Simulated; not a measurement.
The numbers below are computed, except where a source is named.
All-electron atom: Fr2+ in [Hg] 6p5 (the NIST ground configuration).

Code: a radial shooting solver on a logarithmic mesh with Libxc functionals. Model: Dirac Kohn-Sham, BLYP, spin-unpolarised, spherical densities, point nucleus; open shells are shared between the two j in proportion to 2j + 1.

Energy parts (hartree):
total: -24328.9820
kinetic: 29032.4384
electron-nucleus: -62097.8512
Hartree: 9170.1645
exchange-correlation: -433.7336

Orbitals (lengths in bohr, moments of r in powers of bohr; <r^-3> diverges for s and p1/2; r(max) is where P^2 peaks):
orbital     occ.  eigenvalue (hartree)  <r^-3>    r(max)   <1/r>      <r^2>  small-component weight
1s1/2          2             -3720.372       -  0.008939   111.6  0.0003051                1.12e-01
2s1/2          2             -680.3721       -   0.05273   27.89   0.004539                2.61e-02
2p1/2          2             -654.7401       -   0.03815   27.80   0.003164                2.62e-02
2p3/2          4             -547.7625   28880   0.04646   21.37   0.004337                2.26e-02
3s1/2          2             -168.2232       -    0.1485   10.19    0.02936                8.88e-03
3p1/2          2             -156.6261       -    0.1380   10.09    0.02654                8.83e-03
3p3/2          4             -132.3515    6991    0.1546   8.398    0.03276                7.78e-03
3d3/2          4             -113.6661    1236    0.1194   8.301    0.02477                7.67e-03
3d5/2          6             -108.6101   980.8    0.1239   7.941    0.02644                7.40e-03
4s1/2          2             -41.12497       -    0.3320   4.351     0.1384                3.14e-03
4p1/2          2             -36.00067       -    0.3287   4.238     0.1392                3.04e-03
4p3/2          4             -29.85862    1782    0.3617   3.654     0.1684                2.64e-03
4d3/2          4             -21.60584   291.1    0.3508   3.467     0.1710                2.43e-03
4d5/2          6             -20.46382   225.2    0.3606   3.340     0.1807                2.33e-03
4f5/2          6              -9.67396   52.91    0.3121   3.043     0.1839                1.98e-03
4f7/2          8              -9.39392   49.85    0.3164   2.996     0.1892                1.94e-03
5s1/2          2              -8.70060       -    0.7046   1.876     0.6296                9.35e-04
5p1/2          2              -6.82016       -    0.7309   1.760     0.6997                8.44e-04
5p3/2          4              -5.50152   379.6    0.8042   1.546     0.8540                7.11e-04
5d3/2          4              -2.79515   47.62    0.8932   1.302      1.176                5.25e-04
5d5/2          6              -2.61200   36.21    0.9192   1.256      1.253                4.96e-04
6s1/2          2              -1.59820       -     1.571  0.7550      3.374                2.00e-04
6p1/2    1.66667              -1.11411       -     1.753  0.6533      4.431                1.51e-04
6p3/2    3.33333              -0.92827   52.01     1.963  0.5727      5.586                1.20e-04

The highest occupied level is 6p3/2 at -25.260 eV. Summed over all electrons, <r^2> = 57.20 bohr^2, which gives a Langevin (diamagnetic) susceptibility term of -45.3 x 10^-6 cm^3/mol.

Cost: the calculation behind this took 0.21 s (wall time) on one thread (processor not recorded).
